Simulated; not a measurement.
CHN2, SMILES `N#C[NH+]` (charge 1, multiplicity 3).

Cartesian coordinates (Å):
SMILES: C(#N)[NH+]
```xyz
4

N      1.7773     0.1806     0.2118
C      0.5087     0.0517     0.0607
N     -0.6403    -0.0650    -0.0761
H     -1.6458    -0.1674    -0.1964
```
Charge +1, spin multiplicity 3.

Problem. Give the CASSCF energy and the corrected energy for frozen-core fic-MRCISD+Q@CASSCF(2e,2o)/cc-pVTZ // PBE0-D3(BJ)/def2-TZVP run with an electronic-structure code.

Solution. 
| Property | Result |
|---|---|
| CASSCF energy (equal to ROHF, as a triplet in (2e,2o) is a single configuration) | -146.9829 Ha |
| corrected energy | -147.4781 Ha |
| weight of the reference | 0.883 |
